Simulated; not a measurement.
Reaction (formal exchange of groups at a Ti–S bond): `[OH][Ti]([OH])([OH])[SH]` + `OC(O)=S` → `[OH][Ti]([OH])([OH])[OH]` + `OC(=S)S`

Gas-phase electronic energies from the program, PBE0-D4/def2-TZVP geometries. CCSD(T)/CBS adds triple-zeta CCSD(T) − MP2 to the extrapolated MP2 energy (def2 sets, frozen cores). Functionals use def2-TZVPP. For Ti outer-core shells are correlated without core-valence functions, which leaves a few kJ/mol of doubt a bond. Scalar relativity is left out up to krypton. Each species was taken in one conformer, which may not be the lowest.

```
             level  ΔE (kcal/mol)  difference from CCSD(T)/CBS
            PBE-D4           -4.0                          0.6
        r2SCANh-D4           -2.9                          1.7
          BHLYP-D4           -3.2                          1.4
            B2PLYP           -4.0                          0.6
            r2SCAN           -3.3                          1.3
              PBE0           -2.5                          2.1
RPA@PBE/def2-TZVPP           -3.9                          0.7
SCS-MP2/def2-TZVPP           -4.8                         -0.2
    MP2/def2-QZVPP           -5.0                         -0.4
SCS-MP2/def2-QZVPP           -5.3                         -0.7
       CCSD(T)/CBS           -4.6                            0
```

Largest T1 diagnostic among the species: 0.025, so the coupled-cluster value is less sure than usual.

In def2-TZVPP, CCSD(T) changes the Hartree–Fock value by −2.1 kcal/mol (the triples alone add +0.5 kcal/mol) and MP2 changes it by −2.9 kcal/mol. At CCSD(T), def2-SVP lies +2.6 kcal/mol from the extrapolated value and def2-TZVPP +0.9 kcal/mol. From r2SCAN to r2SCAN0 (25 % exact exchange), in def2-TZVPP and without D4, ΔE moves by +0.9 kcal/mol.

CCSD(T)/CBS has its own doubt, a few kJ/mol and more with outer-core shells, so smaller differences from it don't rank the levels.

Wall-clock times of runs on species here (6 to 9 atoms): PBE-D4/def2-TZVPP single point (4 runs), 1.1 to 3.5 s each; BHLYP-D4/def2-TZVPP single point (4 runs), 1.2 to 4.7 s each; r2SCANh-D4/def2-TZVPP single point (4 runs), 1.8 to 8 s each; MP2/def2-QZVPP single point (4 runs), 7 to 30 s each; PBE0-D4/def2-TZVP relaxation (4 runs), 9 to 54 s each; CCSD(T)/def2-TZVPP single point (4 runs), 15 s to 6 min each. They ran on 2 to 4 threads of various Arm Neoverse and Intel Xeon processors. The hosts were shared, and the program was a development build.
